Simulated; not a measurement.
Molecular dynamics, step by step

CH₂CuF₂ (charge +1), closed shell, PBE-D4/cc-pVDZ. Settings (timestep in fs, temperature in K; T counts 12 degrees of freedom):

```yaml
hamiltonian: {xc: pbe, dispersion: d4}
md: {n_steps: 30, timestep: 0.5, temperature: 100, ensemble: nve, seed: 660, initial_velocities: maxwell_boltzmann}
```

Start:

Cu1  (-0.176, 0.460, -2.188)
F2  (-0.769, 0.815, -0.066)
C3  (0.044, -0.114, 0.545)
F4  (0.721, -0.692, -0.508)
H5  (0.756, 0.400, 1.188)
H6  (-0.575, -0.868, 1.029)
(Å)

| step | time (fs) | potential energy less the start (meV) | kinetic energy (meV) | T (K) |
| --- | --- | --- | --- | --- |
| 0 | 0.00 | 0.0 | 51.7 | 100 |
| 2 | 1.00 | 15.7 | 36.3 | 70 |
| 4 | 2.00 | 19.7 | 32.4 | 63 |
| 6 | 3.00 | 7.5 | 44.3 | 86 |
| 8 | 4.00 | -3.7 | 55.3 | 107 |
| 10 | 5.00 | -0.6 | 52.3 | 101 |
| 12 | 6.00 | 10.5 | 41.5 | 80 |
| 14 | 7.00 | 14.5 | 37.5 | 73 |
| 16 | 8.00 | 4.6 | 47.4 | 92 |
| 18 | 9.00 | -12.4 | 64.1 | 124 |
| 20 | 10.00 | -21.2 | 72.7 | 141 |
| 22 | 11.00 | -12.8 | 64.5 | 125 |
| 24 | 12.00 | 2.6 | 49.4 | 96 |
| 26 | 13.00 | 5.6 | 46.5 | 90 |
| 28 | 14.00 | -5.4 | 57.1 | 111 |
| 30 | 15.00 | -10.5 | 62.0 | 120 |

Step 4, positions (Å) and forces (eV/Å):

| atom | x | y | z | Fx | Fy | Fz |
| --- | --- | --- | --- | --- | --- | --- |
| Cu1 | -0.176 | 0.460 | -2.187 | 0.014 | -0.037 | 0.177 |
| F2 | -0.770 | 0.817 | -0.066 | -0.688 | 0.576 | -0.599 |
| C3 | 0.038 | -0.119 | 0.542 | 0.893 | 0.787 | 0.385 |
| F4 | 0.725 | -0.695 | -0.507 | 0.339 | -0.430 | -0.806 |
| H5 | 0.755 | 0.419 | 1.173 | 0.264 | 0.099 | 0.298 |
| H6 | -0.558 | -0.851 | 1.041 | -0.822 | -0.996 | 0.546 |

Step 16, positions (Å) and forces (eV/Å):

```csv
atom,x,y,z,Fx,Fy,Fz
Cu1,-0.177,0.461,-2.185,0.017,-0.046,0.190
F2,-0.779,0.830,-0.074,-0.302,-0.090,-0.374
C3,0.036,-0.121,0.547,0.051,-0.249,1.033
F4,0.740,-0.708,-0.513,-0.239,-0.076,-0.206
H5,0.765,0.450,1.160,-0.072,-0.251,0.096
H6,-0.593,-0.898,1.107,0.544,0.711,-0.740
```

Step 28, positions (Å) and forces (eV/Å):

```json
{"atom": "Cu1", "x": "-0.178", "y": "0.461", "z": "-2.182", "Fx": "0.029", "Fy": "-0.061", "Fz": "0.238"}
{"atom": "F2", "x": "-0.793", "y": "0.842", "z": "-0.088", "Fx": "0.472", "Fy": "-0.600", "Fz": "0.179"}
{"atom": "C3", "x": "0.043", "y": "-0.120", "z": "0.570", "Fx": "0.604", "Fy": "0.798", "Fz": "-1.276"}
{"atom": "F4", "x": "0.751", "y": "-0.723", "z": "-0.523", "Fx": "-0.558", "Fy": "0.443", "Fz": "0.467"}
{"atom": "H5", "x": "0.775", "y": "0.424", "z": "1.194", "Fx": "-0.026", "Fy": "-0.004", "Fz": "0.053"}
{"atom": "H6", "x": "-0.578", "y": "-0.869", "z": "1.042", "Fx": "-0.522", "Fy": "-0.576", "Fz": "0.340"}
```

Last step (30):

```xyz
6
angstrom
Cu -0.1785 0.4615 -2.1812
F -0.7947 0.8429 -0.0904
C 0.0457 -0.1179 0.5705
F 0.7524 -0.7245 -0.5240
H 0.7815 0.4216 1.2073
H -0.5929 -0.8835 1.0403
```

Hardware: 4 CPU threads of an Arm Neoverse V2, shared host. Wall time about 28 s.
